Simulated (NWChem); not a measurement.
System: C$_{4}$H$_{4}$O$_{2}$; SMILES O1COC1C#C

NWChem printed, in part:

```
             Northwest Computational Chemistry Package (NWChem) 7.3.0
             --------------------------------------------------------

 CS  symmetry detected

                             Geometry "geometry" -> ""
                             -------------------------

 Output coordinates in angstroms (scale by  1.889725989 to convert to a.u.)

  No.       Tag          Charge          X              Y              Z
 ---- ---------------- ---------- -------------- -------------- --------------
    1 C                    6.0000     0.29860674    -2.53378879     0.00000000
    2 C                    6.0000    -0.07983065    -1.38471919     0.00000000
    3 C                    6.0000    -0.58891575    -0.01146807     0.00000000
    4 O                    8.0000    -0.06524190     0.81383257     1.02457900
    5 C                    6.0000     0.45482246     1.63320473     0.00000000
    6 O                    8.0000    -0.06524190     0.81383257    -1.02457900
    7 H                    1.0000     0.64576466    -3.55140387     0.00000000
    8 H                    1.0000    -1.69809557    -0.02902373     0.00000000
    9 H                    1.0000     0.02688852     2.65492023     0.00000000
   10 H                    1.0000     1.56121606     1.68481421     0.00000000

 Effective nuclear repulsion energy (a.u.)     218.4555330906

      Symmetry information
      --------------------

 Group name             Cs
 Group number              2
 Group order               2
 No. of unique centers     9

                                 NWChem DFT Module
                                 -----------------

 Summary of "ao basis" -> "ao basis" (spherical)
 ------------------------------------------------------------------------------
       Tag                 Description            Shells   Functions and Types
 ---------------- ------------------------------  ------  ---------------------
 C                         def2-tzvp                11       31   5s3p2d1f
 O                         def2-tzvp                11       31   5s3p2d1f
 H                         def2-tzvp                 4        6   3s1p

      Symmetry analysis of basis
      --------------------------

        a'        135
        a"         75

            General Information
            -------------------
          SCF calculation type: DFT
          Wavefunction type:  closed shell.
          No. of atoms     :    10
          No. of electrons :    44
           Alpha electrons :    22
            Beta electrons :    22
          Charge           :     0
          Spin multiplicity:     1
          Use of symmetry is: on ; symmetry adaption is: on
          Maximum number of iterations: 150
          AO basis - number of functions:   210
                     number of shells:    82
          Convergence on energy requested:  1.00D-06
          Convergence on density requested:  1.00D-05
          Convergence on gradient requested:  5.00D-04

              XC Information
              --------------
                     Hartree-Fock (Exact) Exchange  1.000
                   CAM-Becke88 Exchange Functional  1.000
                      VWN V Correlation Functional  0.190 local
              Lee-Yang-Parr Correlation Functional  0.810

           Range-Separation Parameters
           ---------------------------
           Alpha           :  0.19
           Beta            :  0.46
           Gamma           :  0.33
           Short-Range HF  :     F

             Grid Information
             ----------------
          Grid used for XC integration:  medium
          Radial quadrature: Mura-Knowles
          Angular quadrature: Lebedev.
          Tag              B.-S. Rad. Rad. Pts. Rad. Cut. Ang. Pts.
          ---              ---------- --------- --------- ---------
          C                   0.70       49          13.0       434
          O                   0.60       49          12.0       434
          H                   0.35       45          14.0       434
          Grid pruning is: on
          Number of quadrature shells:   425
          Spatial weights used:  Erf1

      Superposition of Atomic Density Guess
      -------------------------------------

 Sum of atomic energies:        -302.25316410

      Non-variational initial energy
      ------------------------------

 Total energy =    -305.427921
 1-e energy   =    -843.741431
 2-e energy   =     319.857976
 HOMO         =      -0.302677
 LUMO         =       0.000930

      Symmetry analysis of molecular orbitals - initial
      -------------------------------------------------

  Numbering of irreducible representations:

     1 a'          2 a"

  Orbital symmetries:

     1 a'          2 a"          3 a'          4 a'          5 a'
     6 a'          7 a'          8 a"          9 a'         10 a'
    11 a'         12 a'         13 a'         14 a"         15 a'
    16 a'         17 a'         18 a"         19 a"         20 a"
    21 a'         22 a'         23 a"         24 a'         25 a'
    26 a'         27 a"         28 a'         29 a'         30 a'
    31 a'         32 a"

     ---------------------------------------------
      Total Density - Mulliken Population Analysis
     ---------------------------------------------

    Atom       Charge   Shell Charges
 -----------   ------   -------------------------------------------------------
    1 C    6     6.25   0.86  1.12  0.60  0.50  0.09  1.19  1.43  0.44  0.01 -0.00  0.01
    2 C    6     6.06   0.86  1.12  0.60  0.58  0.14  1.20  1.20  0.27  0.02  0.06  0.01
    3 C    6     5.46   0.85  1.12  0.50  0.58  0.12  0.92  0.95  0.22  0.04  0.13  0.01
    4 O    8     8.59   0.79  1.18  0.59  0.96  0.26  1.95  2.13  0.70  0.00  0.03  0.00
    5 C    6     5.60   0.85  1.12  0.52  0.62  0.10  0.97  1.01  0.24  0.03  0.10  0.01
    6 O    8     8.59   0.79  1.18  0.59  0.96  0.26  1.95  2.13  0.70  0.00  0.03  0.00
    7 H    1     0.75   0.21  0.42  0.09  0.02
    8 H    1     0.89   0.25  0.47  0.15  0.02
    9 H    1     0.90   0.25  0.48  0.15  0.02
   10 H    1     0.91   0.25  0.48  0.16  0.02

   convergence    iter        energy       DeltaE   RMS-Dens  Diis-err
 ---------------- ----- ----------------- --------- --------- ---------
 d= 0,ls=0.0,diis     1   -304.9846855727 -5.23D+02  6.13D-03  1.61D+00
 d= 0,ls=0.0,diis     2   -305.0190948716 -3.44D-02  2.70D-03  1.33D+00
 d= 0,ls=0.0,diis     3   -305.1278754167 -1.09D-01  8.00D-04  7.83D-02
 d= 0,ls=0.0,diis     4   -305.1331631531 -5.29D-03  2.81D-04  1.26D-02
 d= 0,ls=0.0,diis     5   -305.1343898554 -1.23D-03  9.97D-05  1.01D-03
  Resetting Diis
 d= 0,ls=0.0,diis     6   -305.1344947187 -1.05D-04  4.94D-05  1.05D-04
 d= 0,ls=0.0,diis     7   -305.1345068665 -1.21D-05  8.99D-06  1.93D-06
 d= 0,ls=0.0,diis     8   -305.1345068814 -1.49D-08  4.97D-06  2.53D-06

         Total DFT energy =     -305.134506881361
      One electron energy =     -847.482881027280
           Coulomb energy =      364.105904686749
    Exchange-Corr. energy =      -40.213063631468
 Nuclear repulsion energy =      218.455533090638

 Numeric. integr. density =       44.000025405945

                  Occupations of the irreducible representations
                  ----------------------------------------------

                     irrep           alpha         beta
                     --------     --------     --------
                     a'               16.0         16.0
                     a"                6.0          6.0

                       DFT Final Molecular Orbital Analysis
                       ------------------------------------

 Vector   20  Occ=2.000000D+00  E=-3.622581D-01  Symmetry=a"
              MO Center=  7.4D-02, -1.5D+00,  4.2D-14, r^2= 2.5D+00
   Bfn.  Coefficient  Atom+Function         Bfn.  Coefficient  Atom+Function
  ----- ------------  ---------------      ----- ------------  ---------------
     8      0.289147   1 C  pz               39      0.285471   2 C  pz
    42      0.241263   2 C  pz               11      0.229032   1 C  pz
    14      0.143890   1 C  pz              100      0.109274   4 O  py
   162     -0.109274   6 O  py               45      0.102638   2 C  pz
   103      0.091639   4 O  py              165     -0.091639   6 O  py

 Vector   21  Occ=2.000000D+00  E=-3.603044D-01  Symmetry=a'
              MO Center=  7.9D-02, -1.8D+00, -3.8D-14, r^2= 1.9D+00
   Bfn.  Coefficient  Atom+Function         Bfn.  Coefficient  Atom+Function
  ----- ------------  ---------------      ----- ------------  ---------------
     6      0.295579   1 C  px               37      0.276013   2 C  px
     9      0.238634   1 C  px               40      0.238070   2 C  px
    12      0.140754   1 C  px               36     -0.105904   2 C  s
    43      0.105256   2 C  px               38      0.103257   2 C  py
    67      0.097349   3 C  s                 7      0.094655   1 C  py

 Vector   22  Occ=2.000000D+00  E=-3.364476D-01  Symmetry=a'
              MO Center= -2.3D-02,  9.2D-01,  3.7D-14, r^2= 2.5D+00
   Bfn.  Coefficient  Atom+Function         Bfn.  Coefficient  Atom+Function
  ----- ------------  ---------------      ----- ------------  ---------------
    35      0.323638   2 C  s                99     -0.244782   4 O  px
   161     -0.244782   6 O  px              102     -0.205276   4 O  px
   164     -0.205276   6 O  px                4     -0.177024   1 C  s
   206      0.174701  10 H  s               200     -0.164127   9 H  s
    36     -0.156262   2 C  s               194     -0.155217   8 H  s

 Vector   23  Occ=0.000000D+00  E= 2.922630D-02  Symmetry=a"
              MO Center= -3.9D-03, -9.1D-01, -8.6D-14, r^2= 4.8D+00
   Bfn.  Coefficient  Atom+Function         Bfn.  Coefficient  Atom+Function
  ----- ------------  ---------------      ----- ------------  ---------------
    98      0.556944   4 O  s               160     -0.556944   6 O  s
    14      0.515853   1 C  pz               45     -0.373216   2 C  pz
   138     -0.373005   5 C  pz               76     -0.331814   3 C  pz
     8      0.248791   1 C  pz               73     -0.211697   3 C  pz
    39     -0.193036   2 C  pz               11      0.178447   1 C  pz

 Vector   24  Occ=0.000000D+00  E= 5.654519D-02  Symmetry=a'
              MO Center= -1.3D-01, -1.2D+00,  3.1D-15, r^2= 5.1D+00
   Bfn.  Coefficient  Atom+Function         Bfn.  Coefficient  Atom+Function
  ----- ------------  ---------------      ----- ------------  ---------------
    67      2.295047   3 C  s                44     -1.468717   2 C  py
     5     -1.196459   1 C  s               195     -0.817103   8 H  s
    12      0.789445   1 C  px               75     -0.657245   3 C  py
    36     -0.486979   2 C  s               201     -0.423920   9 H  s
   207     -0.419103  10 H  s               137      0.371738   5 C  py

 Vector   25  Occ=0.000000D+00  E= 9.630433D-02  Symmetry=a'
              MO Center=  3.1D-01,  5.2D-01, -4.8D-15, r^2= 1.0D+01
   Bfn.  Coefficient  Atom+Function         Bfn.  Coefficient  Atom+Function
  ----- ------------  ---------------      ----- ------------  ---------------
     5      4.958385   1 C  s                44      3.537083   2 C  py
    67     -3.285630   3 C  s                36     -2.915806   2 C  s
    13      2.850249   1 C  py              129     -2.411084   5 C  s
   201      1.727938   9 H  s                43     -1.701153   2 C  px
   189      1.605621   7 H  s               207      1.483272  10 H  s

     ---------------------------------------------
      Total Density - Mulliken Population Analysis
     ---------------------------------------------

    Atom       Charge   Shell Charges
 -----------   ------   -------------------------------------------------------
    1 C    6     6.06   0.86  1.12  0.57  0.43 -0.02  1.30  1.28  0.51  0.01 -0.01  0.01
    2 C    6     6.18   0.86  1.11  0.57  0.57  0.14  1.32  1.17  0.37  0.01  0.05  0.01
    3 C    6     5.76   0.85  1.12  0.53  0.58  0.07  1.26  0.95  0.18  0.04  0.16  0.02
    4 O    8     8.34   0.79  1.18  0.59  0.91  0.33  1.91  1.89  0.70  0.00  0.04  0.00
    5 C    6     5.84   0.85  1.12  0.53  0.61  0.08  1.26  1.00  0.21  0.04  0.12  0.02
    6 O    8     8.34   0.79  1.18  0.59  0.91  0.33  1.91  1.89  0.70  0.00  0.04  0.00
    7 H    1     0.78   0.26  0.45  0.06  0.02
    8 H    1     0.89   0.27  0.49  0.11  0.02
    9 H    1     0.90   0.28  0.49  0.12  0.02
   10 H    1     0.90   0.28  0.49  0.11  0.02

     -------------------------------------------
      Total Density - Lowdin Population Analysis
     -------------------------------------------

    Atom       Charge   Shell Charges
 -----------   ------   -------------------------------------------------------
    1 C    6     6.06   0.91  1.03  0.38  0.38  0.20  1.11  1.27  0.62  0.01  0.12  0.04
    2 C    6     6.08   0.91  1.03  0.36  0.35  0.17  1.12  1.23  0.58  0.02  0.27  0.05
    3 C    6     6.36   0.91  1.03  0.35  0.30  0.16  1.07  1.16  0.47  0.06  0.72  0.13
    4 O    8     7.83   0.87  1.09  0.52  0.54  0.29  1.75  1.85  0.83  0.00  0.09  0.01
    5 C    6     6.34   0.91  1.04  0.38  0.33  0.17  1.08  1.19  0.47  0.05  0.60  0.11
    6 O    8     7.83   0.87  1.09  0.52  0.54  0.29  1.75  1.85  0.83  0.00  0.09  0.01
    7 H    1     0.86   0.24  0.38  0.17  0.07
    8 H    1     0.85   0.26  0.39  0.15  0.05
    9 H    1     0.89   0.26  0.41  0.17  0.06
   10 H    1     0.89   0.26  0.41  0.17  0.06

     Multipole analysis of the density
     ---------------------------------

     L   x y z        total         alpha         beta         nuclear
     -   - - -        -----         -----         ----         -------
     0   0 0 0     -0.000000    -22.000000    -22.000000     44.000000

     1   1 0 0      0.042916      0.021458      0.021458      0.000000
     1   0 1 0     -0.045227     -0.022613     -0.022613      0.000000
     1   0 0 1     -0.000000     -0.000000     -0.000000      0.000000

     2   2 0 0    -24.229509    -29.438180    -29.438180     34.646852
     2   1 1 0     -0.129369     -0.473885     -0.473885      0.818400
     2   1 0 1     -0.000000     -0.000000     -0.000000      0.000000
     2   0 2 0    -18.953105   -186.472462   -186.472462    353.991819
     2   0 1 1     -0.000000     -0.000000     -0.000000      0.000000
     2   0 0 2    -30.003047    -44.991668    -44.991668     59.980289
```

Level: CAM-B3LYP/def2-TZVP. Structure relaxed at the PBE0/def2-SVP level.

Task: Write an input that gives this output.

Result: Several could match; the one computed here: the input that was run:
```
start job
memory heap 200 mb stack 900 mb global 1100 mb
geometry units angstroms noautoz
  C      0.303700     2.533565     0.000000
  C     -0.071726     1.383508     0.000000
  C     -0.577212     0.008928     0.000000
  O     -0.051378    -0.814998     1.024579
  C      0.470831    -1.633005     0.000000
  O     -0.051378    -0.814998    -1.024579
  H      0.648191     3.552086     0.000000
  H     -1.686434     0.023578     0.000000
  H      0.045575    -2.655838     0.000000
  H      1.577356    -1.681716     0.000000
end
basis spherical
  * library def2-tzvp
end
dft
  xc xcamb88 1.00 lyp 0.81 vwn_5 0.19 hfexch 1.00
  cam 0.33 cam_alpha 0.19 cam_beta 0.46
  iterations 150
  semidirect filesize 400000000
  mulliken
end
task dft energy
```
